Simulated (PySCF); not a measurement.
## Structure revision by computed shifts

A compound C7H11N gives the data below (simulated from a calculation) and was assigned the structure `C=C(C)/C=N\C(=C)C`.

¹³C{¹H} NMR (computed): δ 166.7 (C), 152.3 (CH2), 137.3 (CH), 134.7 (CH), 94.4 (CH2), 44.0 (CH2), 22.0 (CH3).

¹H NMR (400 MHz, computed): δ 7.45 (d, 1H), 7.02 (d, 1H), 5.66 (m, 1H), 5.47 (m, 1H), 4.13 (m, 1H), 4.05 (m, 1H), 3.01 (d, 2H), 1.77 (d, 3H).

Method: GFN2-xTB geometry, GIAO PBE0/pcSseg-1 shieldings, in PySCF 2.14.0 with density-fitted response routines (non-relativistic Hamiltonian, equivalent nuclei averaged, one conformer, in vacuum).

Shifts are taken against calculated references (same method and geometry level): TMS for ¹H (σref 31.72) and ¹³C (σref 186.93).

**Question.** Compare with the shifts computed for the proposed structure, pairing carbons in order of shift.

**Answer.** Atoms are numbered as in `[CH2:1]=[C:2]([CH3:3])/[CH:4]=[N:5]\[C:6](=[CH2:7])[CH3:8]` (H(Xn): hydrogen on atom n).

```tsv
atom	computed for proposal	given list	difference
C6	159.2	166.7	-7.5
C4	158.1	152.3	+5.8
C2	150.2	137.3	+12.9
C1	135.7	134.7	+1.0
C7	92.1	94.4	-2.3
C8	25.7	44.0	-18.3
C3	23.5	22.0	+1.5
```

The rms difference is 9.3 ppm and the largest -18.3 ppm at C8 (allylic methyl carbon). The carbon types in order of shift don't match either: C, CH, C, CH2, CH2, CH3, CH3 for the proposal against C, CH2, CH, CH, CH2, CH2, CH3 in the data. The proposal doesn't fit.

**Question.** Which isomer fits?

**Answer.** `InChI=1S/C7H11N/c1-4-5-6-7(2)8-3/h4-5H,2-3,6H2,1H3/b5-4+`.

1. Carbon types of the structure: 1 × C, 2 × CH, 3 × CH2, 1 × CH3, which accounts for all hydrogens.
2. δC 166.7: fully substituted alkene carbon.
3. δC 152.3: C=N carbon.
4. δC 137.3, 134.7: alkene CH; as expected for a trigonal carbon in a double bond.
5. δC 94.4: terminal =CH2 carbon.

Other isomers checked: C=C[C@@H]1CC=NCC1 (rms 37.4 ppm); C[C@H]1C[C@@H](CC#N)C1 (rms 77.2 ppm).

This is the structure that produced the data.

Shifts are as computed. Against solution values, carbons near 30 ppm lie about +3 ppm off and those near 130 ppm about +5 ppm. Of 1211 compounds with measured shifts, 218 miss one by over three times the rms of a fit or turn the order of signals round; such compounds aren't used in these exercises. Multiplicities follow the n + 1 count of equivalent neighbours, as no J values were calculated; m marks all less simple cases, F and P coupling included.

Timing: 4 timed runs behind this (PBE0/pcSseg-1 NMR shielding; inputs of 19 atoms) took 26 to 40 s of wall time each, on one thread of various Arm Neoverse and Intel Xeon processors (where recorded). Some hosts were shared with other jobs.
